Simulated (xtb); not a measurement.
A geometry relaxed with GFN2-xTB run with xtb, charge 0, multiplicity 1:

```xyz
6

C     -0.5382     0.0047    -0.0709
Si     1.1448    -0.8682    -0.3050
F      2.0474     0.2901     0.4526
H     -1.3522    -0.5369    -0.5484
H     -0.7836     0.1005     0.9879
H     -0.5195     1.0120    -0.4898
```

Write the SMILES and the bond lengths and angles.

`C[Si]F`
Bonds (Å): C1–Si2 1.910, C1–H4 1.088, C1–H5 1.091, C1–H6 1.091, Si2–F3 1.652. Angles (°): Si2–C1–H4 112.2, Si2–C1–H5 110.9, Si2–C1–H6 111.1, H4–C1–H5 107.5, H4–C1–H6 107.7, H5–C1–H6 107.2, C1–Si2–F3 96.0.
